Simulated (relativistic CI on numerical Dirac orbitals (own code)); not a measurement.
**Energy levels of Cf⁶⁰⁺**

Computed by Dirac-Coulomb-Breit CI, orbitals from a KLI potential per configuration, QED by a radiative potential, unscaled Slater integrals (own radial code, finite nucleus).

CI space (outside the closed core [Ar] 3d10): 4s2 4p6 4d2, 4s2 4p6 4d 4f, 4s2 4p5 4d3, 4s2 4p5 4d2 4f, 4s 4p6 4d3, 4s 4p6 4d2 4f, 4s2 4p6 4f 5s, 4s2 4p6 4d 5s, 4s2 4p6 4d 5p, 4s2 4p6 4d 5d, 4s2 4p5 4d2 5s, 4s2 4p6 4d 5f, 4s2 4p6 4d 5g, 4s2 4p6 5s 5p, 4s 4p6 4d2 5s, 4s2 4p6 4d 6s, 4s2 4p6 4d 6d, 4s2 4p6 4d 6g, 4s2 4p6 4f2, 4s2 4p5 4f3, 4s 4p6 4f3, 4p6 4d4, 4p5 4d5, 4p5 4d4 4f, 4s2 4p6 4f 5p, 4s2 4p5 4f2 5p, 4s 4p6 4f2 5p, 4s2 4p6 5s2, 4s2 4p5 4f 5s2, 4s 4p6 4f 5s2, 4s2 4p6 5p2, 4s2 4p5 4f 5p2, 4s 4p6 4f 5p2, 4p6 4d3 5s, 4p5 4d4 5s, 4p5 4d3 4f 5s, 4s 4p6 4d 5s2, 4s 4p5 4d 4f 5s2, 4p6 4d 4f 5s2. Double excitations out of closed p, d and f shells are left out; levels of such configurations are missing from the list, as are those of other unlisted configurations, and high levels can miss mixing partners. These lack a partner that the ground configuration has and come out too high: 4s2 4p5 4d2 5s, 4s 4p6 4d2 5s.

The lowest level is 4s2 4p6 4d2 3F_2, with 70 % of that term; Hund's rules for 4s2 4p6 4d2 give 3F with J = 2, in agreement.

```tsv
No.	Configuration	Term	J	E (eV)	%	Landé g	Lifetime (s)	jj configuration (%)
1	4s2 4p6 4d2	3F	2	0.000	70	0.774		4d3/2^2 (99)
2	4s2 4p6 4d2	3P	0	13.902	66		9.78e-02	4d3/2^2 (99)
3	4s2 4p6 4d2	3F	3	80.560	100	1.074	2.04e-07	4d3/2 4d5/2 (100)
4	4s2 4p6 4d2	3P	2	86.516	50	1.165	4.38e-07	4d3/2 4d5/2 (99)
5	4s2 4p6 4d2	3P	1	88.915	99	1.492	3.43e-07	4d3/2 4d5/2 (99)
6	4s2 4p6 4d2	1G	4	88.990	75	1.052	1.64e-04	4d3/2 4d5/2 (99)
7	4s2 4p6 4d2	3F	4	165.904	75	1.179	1.57e-07	4d5/2^2 (99)
8	4s2 4p6 4d2	1D	2	170.876	47	1.199	1.51e-07	4d5/2^2 (99)
9	4s2 4p6 4d2	1S	0	185.340	66		1.17e-07	4d5/2^2 (99)
10	4s2 4p5 4d3	3D°	2	252.325	28	1.085	4.71e-11	4p3/2^3 4d3/2^3 (98)
11	4s2 4p5 4d3	5D°	1	256.572	25	1.026	2.92e-11	4p3/2^3 4d3/2^3 (96)
12	4s2 4p5 4d3	3P°	0	257.857	49		6.52e-09	4p3/2^3 4d3/2^3 (99)
13	4s2 4p5 4d3	3F°	3	259.692	26	1.059	1.01e-10	4p3/2^3 4d3/2^3 (99)
14	4s2 4p5 4d3	5F°	3	326.026	37	1.267	7.07e-11	4p3/2^3 4d3/2^2 4d5/2 (98)
15	4s2 4p5 4d3	5S°	2	330.018	26	1.497	5.89e-11	4p3/2^3 4d3/2^2 4d5/2 (98)
16	4s2 4p5 4d3	5G°	4	330.364	31	1.184	1.23e-10	4p3/2^3 4d3/2^2 4d5/2 (99)
17	4s2 4p5 4d3	5D°	2	333.877	38	1.106	2.89e-11	4p3/2^3 4d3/2^2 4d5/2 (97)
18	4s2 4p5 4d3	5D°	1	334.444	40	1.003	4.31e-11	4p3/2^3 4d3/2^2 4d5/2 (99)
19	4s2 4p5 4d3	3G°	5	335.965	33	1.136	5.85e-11	4p3/2^3 4d3/2^2 4d5/2 (98)
20	4s2 4p5 4d3	5D°	0	336.187	40		4.77e-11	4p3/2^3 4d3/2^2 4d5/2 (97)
21	4s2 4p5 4d3	3G°	3	336.552	44	1.028	4.93e-11	4p3/2^3 4d3/2^2 4d5/2 (98)
22	4s2 4p5 4d3	3F°	4	336.571	29	1.075	6.83e-11	4p3/2^3 4d3/2^2 4d5/2 (98)
23	4s2 4p5 4d3	3H°	6	336.725	42	1.103	7.80e-03	4p3/2^3 4d3/2^2 4d5/2 (99)
24	4s2 4p5 4d3	3G°	4	341.688	34	1.090	1.27e-10	4p3/2^3 4d3/2^2 4d5/2 (99)
25	4s2 4p5 4d3	3D°	2	342.603	33	1.201	6.07e-11	4p3/2^3 4d3/2^2 4d5/2 (98)
26	4s2 4p5 4d3	3S°	1	342.755	32	1.612	2.63e-11	4p3/2^3 4d3/2^2 4d5/2 (98)
27	4s2 4p5 4d3	3G°	3	343.928	27	1.134	3.84e-11	4p3/2^3 4d3/2^2 4d5/2 (97)
28	4s2 4p5 4d3	1H°	5	347.958	32	1.066	1.45e-10	4p3/2^3 4d3/2^2 4d5/2 (99)
29	4s2 4p5 4d3	3G°	3	351.350	43	0.848	1.98e-12	4p3/2^3 4d3/2^2 4d5/2 (66)
30	4s2 4p5 4d3	3F°	4	353.460	41	1.194	2.26e-10	4p3/2^3 4d3/2^2 4d5/2 (98)
31	4s2 4p5 4d3	3P°	2	355.434	24	1.128	4.69e-12	4p3/2^3 4d3/2^2 4d5/2 (91)
32	4s2 4p5 4d3	3F°	2	358.302	26	0.931	1.75e-12	4p3/2^3 4d3/2^2 4d5/2 (70)
33	4s2 4p5 4d3	3D°	3	363.191	45	1.232	8.34e-11	4p3/2^3 4d3/2^2 4d5/2 (97)
34	4s2 4p5 4d3	3D°	1	369.472	24	0.932	1.30e-12	4p3/2^3 4d3/2^2 4d5/2 (67)
35	4s2 4p5 4d3	3D°	1	370.086	44	0.737	4.13e-13	4p3/2^3 4d3/2^2 4d5/2 (91)
36	4s2 4p6 4d 4f	3H°	4	376.876	80	0.835	4.09e-10	4d3/2 4f5/2 (98)
37	4s2 4p6 4d 4f	3F°	2	397.176	38	0.812	2.94e-13	4d3/2 4f5/2 (62)
38	4s2 4p6 4d 4f	3G°	4	402.010	34	1.087	1.62e-11	4d3/2 4f7/2 (74)
39	4s2 4p6 4d 4f	3F°	3	404.958	36	1.157	8.67e-12	4d3/2 4f7/2 (69)
40	4s2 4p6 4d 4f	3P°	2	407.056	21	1.387	3.81e-11	4p3/2^3 4d3/2 4d5/2^2 (56)
41	4s2 4p5 4d3	5F°	4	407.734	31	1.254	1.17e-10	4p3/2^3 4d3/2 4d5/2^2 (97)
42	4s2 4p6 4d 4f	3H°	5	407.961	35	1.082	3.46e-11	4d3/2 4f7/2 (58)
43	4s2 4p5 4d3	5G°	5	412.565	34	1.202	3.25e-11	4p3/2^3 4d3/2 4d5/2^2 (83)
44	4s2 4p5 4d3	3D°	2	413.488	32	1.118	6.83e-11	4p3/2^3 4d3/2 4d5/2^2 (88)
45	4s2 4p5 4d3	5G°	6	414.770	48	1.179	2.15e-07	4p3/2^3 4d3/2 4d5/2^2 (99)
46	4s2 4p6 4d 4f	3G°	3	416.928	47	0.854	1.62e-13	4d3/2 4f5/2 (66)
47	4s2 4p5 4d3	3P°	1	418.619	62	1.478	1.30e-11	4p3/2^3 4d3/2 4d5/2^2 (97)
48	4s2 4p5 4d3	3F°	4	419.256	30	1.199	5.18e-11	4p3/2^3 4d3/2 4d5/2^2 (98)
49	4s2 4p5 4d3	3I°	7	419.379	100	1.133	5.66e-07	4p3/2^3 4d3/2 4d5/2^2 (100)
50	4s2 4p5 4d3	3D°	3	419.572	30	1.141	1.14e-11	4p3/2^3 4d3/2 4d5/2^2 (95)
51	4s2 4p5 4d3	3G°	5	420.122	36	1.153	8.68e-11	4p3/2^3 4d3/2 4d5/2^2 (97)
52	4s2 4p6 4d 4f	3D°	1	422.213	29	0.932	2.05e-13	4d3/2 4f5/2 (58)
53	4s2 4p5 4d3	3D°	3	424.140	29	1.256	3.44e-11	4p3/2^3 4d3/2 4d5/2^2 (95)
54	4s2 4p5 4d3	3D°	2	425.017	20	1.377	6.06e-12	4p3/2^3 4d3/2 4d5/2^2 (73)
55	4s2 4p5 4d3	1G°	4	426.436	34	1.151	4.54e-11	4p3/2^3 4d3/2 4d5/2^2 (98)
56	4s2 4p5 4d3	3H°	6	427.742	69	1.108	4.98e-07	4p3/2^3 4d3/2 4d5/2^2 (100)
57	4s2 4p5 4d3	3F°	3	427.748	32	1.262	7.07e-12	4p3/2^3 4d3/2 4d5/2^2 (89)
58	4s2 4p5 4d3	3D°	1	428.190	53	0.811	3.39e-12	4p3/2^3 4d3/2 4d5/2^2 (95)
59	4s2 4p5 4d3	3P°	0	429.175	77		1.02e-10	4p3/2^3 4d3/2 4d5/2^2 (97)
60	4s2 4p5 4d3	3G°	5	430.326	52	1.106	4.58e-12	4p3/2^3 4d3/2 4d5/2^2 (80)
61	4s2 4p5 4d3	3G°	4	431.210	28	1.091	1.66e-12	4p3/2^3 4d3/2 4d5/2^2 (70)
62	4s2 4p5 4d3	1D°	2	432.026	41	0.951	2.19e-11	4p3/2^3 4d3/2 4d5/2^2 (97)
63	4s2 4p5 4d3	3G°	4	436.830	36	1.107	4.40e-12	4p3/2^3 4d3/2 4d5/2^2 (82)
64	4s2 4p6 4d 4f	3F°	3	440.046	23	1.072	1.73e-12	4p3/2^3 4d3/2 4d5/2^2 (68)
65	4s2 4p5 4d3	3D°	2	441.394	28	1.019	1.54e-12	4p3/2^3 4d3/2 4d5/2^2 (65)
66	4s2 4p5 4d3	1H°	5	442.551	35	1.062	2.12e-12	4p3/2^3 4d3/2 4d5/2^2 (76)
67	4s2 4p5 4d3	3P°	1	443.590	39	1.107	1.73e-11	4p3/2^3 4d3/2 4d5/2^2 (96)
68	4s2 4p5 4d3	3F°	3	445.132	33	1.069	8.87e-13	4p3/2^3 4d3/2 4d5/2^2 (81)
69	4s2 4p5 4d3	3D°	1	446.691	31	1.049	1.51e-12	4p3/2^3 4d3/2 4d5/2^2 (64)
70	4s2 4p5 4d3	3P°	0	447.553	57		1.55e-12	4p3/2^3 4d3/2 4d5/2^2 (68)
```

Energies count from the lowest computed level; ° marks odd parity; lifetimes are radiative, by E1, M1, E2, M2, E3 decay to levels of this space only. Filled j subshells are mostly left out of the jj labels.

The mean weight of the leading LS term, summed over parents, in these 70 levels is 43 %, and that of the leading jj configuration (from the same eigenvectors) 89 %, so jj coupling describes them better and the LS labels are nominal.

At this charge energies of transitions that change n are usually good to better than 1 %, and those within a shell (Δn = 0) to a few per cent.

LS names give the leading component of a level, which can be under half, so a name can repeat, a term be missing and a line seem to break the LS rules.

Run time: the run behind this took 15 s on one thread of Arm Neoverse V2. The host was shared, so the time is rough.
